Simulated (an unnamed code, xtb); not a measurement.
## Relative energy of two isomers of C4H11FOSi

Structure a is `CO[Si@H](F)C(C)C`, a singlet and structure b is `CC(C)O[Si@H](C)F`, a singlet. Both are isolated molecules in the gas phase, relaxed with r2SCAN-D4/def2-SVP; each stands in its lowest conformer found.

Q: Which of the two would you expect CCSD(T)/def2-SVP + ΔMP2/def2-TZVPP electronic energies to favour?

A: Structure b; the calculation gives E(b) − E(a) = −0.461 eV.

Level by level:

```
                             level            geometry  E(b) − E(a) (eV)  departure from the last row (eV)  job, with rough time for the two
                          GFN2-xTB            GFN2-xTB              −0.342                            +0.119                      optimisation
                         HF/STO-3G            GFN2-xTB              −0.294                            +0.167              single point, 0.44 s
      r2SCAN-D4/def2-SVP//GFN2-xTB            GFN2-xTB              −0.466                            −0.005               single point, 5.1 s
                r2SCAN-D4/def2-SVP  r2SCAN-D4/def2-SVP              −0.483                            −0.022                optimisation, 87 s
                       HF/def2-SVP  r2SCAN-D4/def2-SVP              −0.462                            −0.002           part of the CCSD(T) run
                      MP2/def2-SVP  r2SCAN-D4/def2-SVP              −0.457                            +0.004           part of the CCSD(T) run
                  CCSD(T)/def2-SVP  r2SCAN-D4/def2-SVP              −0.452                            +0.009                      single point
CCSD(T)/def2-SVP + ΔMP2/def2-TZVPP  r2SCAN-D4/def2-SVP              −0.461                                               single point, 2.1 min
```

As drawn, both hold the same kinds of bond in the same numbers.

The levels shown agree on the order. The largest departure from CCSD(T)/def2-SVP + ΔMP2/def2-TZVPP is that of HF/STO-3G, 0.167 eV. The last row adds to CCSD(T) the change of the MP2 difference between the two basis sets, here −0.009 eV.

With thermal terms from frequencies at re-optimised GFN2-xTB minima (ideal gas, soft modes damped towards free rotors, one conformer each, 298.15 K, 1 atm): on the last row, ΔE + ΔZPE = −0.482, ΔH = −0.480, ΔG = −0.488 eV.

The correlated steps freeze 11 core orbitals. Codes used: unnamed code, xtb 6.7.1; the last row on 4 threads of Arm Neoverse V1 on a shared host.

Wall times with 18 atoms in the input: unnamed code (10 runs), 0.22 to 52 s each. They ran on 4 threads of Arm Neoverse V1. The times give a sense of scale. The machines were shared with other jobs. The unnamed code was a development build.
